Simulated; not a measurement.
Input (RI-MP2/def2-QZVPP): A basis named .json is the Basis Set Exchange file of that set.

Input:
```yaml
crystal:
  periodic: [false, false, false]
  atoms:
    - {symbol: Ag, position_ang: [-0.00000000, -0.00000000, -1.43375140]}
    - {symbol: I, position_ang: [0.00000000, 0.00000000, 1.27143992]}
basis:
  gaussian:
    orbitals: def2-QZVPP.json
    fitting: {mean_field: def2-universal-jkfit, correlation: def2-QZVPP-RIFIT.json}
total_charge: 1
magnetization: {spin_polarized: true, initial_magnetization: 1}
correlation: {method: mp2, electrons: outside_noble_gas}
```

End of the output:

```
473 factors; integrals over basis functions are off by at most 5.9e0 eV
528 factors; integrals over basis functions are off by at most 2.5e0 eV
mean field: 0.49 GiB planned
mean field evaluation 1: about -12035.8678 eV, gradient 4.6e1 eV
mean field evaluation 2: about -12038.7158 eV, gradient 4.1e1 eV
mean field evaluation 4: about -12042.7965 eV, gradient 8.4e-1 eV
mean field evaluation 8: about -12042.8094 eV, gradient 2.3e-6 eV
mean field evaluation 16: about -12041.9837 eV, gradient 3.1e-6 eV
mean field evaluation 32: about -12042.7943 eV, gradient 1.4e0 eV
mean field evaluation 64: about -12041.9837 eV, gradient 1.3e-6 eV
mean field -12042.80940216 eV, -442.5650826200 hartree, gradient 2.3e-6 eV, S^2 0.761731; 9 other end points of the search recorded, 0 dependent functions left out
13 core orbitals not correlated
reference -12042.80940216 eV, -442.5650826200 hartree; 9, 8 occupied and 148, 149 virtual orbitals, 528 factors
second order -14.54638275 eV of doubles, -0.00000000 eV of singles
Total energy: -12057.35578491 eV, -443.0996523261 hartree
```
